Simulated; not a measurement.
All-electron atom: the osmium ion Os2+ in [Xe] 4f14 5d5.75 6p0.25 (fractional occupations, a model configuration). All-electron calculation, scalar-relativistic Kohn-Sham, PBE, spin-polarised, spherical densities, point nucleus; open shells are filled with parallel spins first (spin-orbit coupling, left out, can overturn this in heavy ions). Program: a radial shooting solver on a logarithmic mesh with Libxc functionals.

Radial electron density D(r) = 4 pi r^2 rho(r):

| r (bohr) | D(r) (e/bohr) | spin D(r) |
|---|---|---|
| 0.001051 | 9.399 | -0.000115 |
| 0.001424 | 14.71 | -0.000179 |
| 0.001946 | 22.81 | -0.000274 |
| 0.002637 | 34.01 | -0.000403 |
| 0.003603 | 49.25 | -0.000571 |
| 0.004883 | 67.12 | -0.000755 |
| 0.00667 | 85.92 | -0.000929 |
| 0.00904 | 99.94 | -0.00104 |
| 0.01235 | 104.5 | -0.00107 |
| 0.01674 | 98.77 | -0.00102 |
| 0.02268 | 92.63 | -0.000387 |
| 0.03099 | 102.5 | 0.00439 |
| 0.042 | 128.3 | 0.0250 |
| 0.05738 | 140.6 | 0.0867 |
| 0.07776 | 120.4 | 0.196 |
| 0.1062 | 110.2 | 0.279 |
| 0.144 | 128.9 | 0.173 |
| 0.1967 | 107.4 | -0.0278 |
| 0.2666 | 69.26 | 0.170 |
| 0.3642 | 79.25 | 0.549 |
| 0.4936 | 69.37 | 0.189 |
| 0.6743 | 34.41 | 0.0673 |
| 0.9139 | 19.96 | 1.56 |
| 1.248 | 12.93 | 3.07 |
| 1.692 | 5.947 | 2.64 |
| 2.312 | 1.943 | 1.25 |
| 3.133 | 0.4983 | 0.374 |
| 4.28 | 0.08788 | 0.0741 |
| 5.8 | 0.009942 | 0.00931 |
| 7.924 | 0.0003939 | 0.000387 |

D(r) has 4 maxima, at r = 0.0119, 0.0547, 0.152, 0.401 bohr, and minima at 0.0231, 0.0981, 0.282 bohr, inside which lie 1.90, 11.02, 29.86 electrons.

Cost: the calculation behind this took 0.34 s of wall time on one thread (processor not recorded).
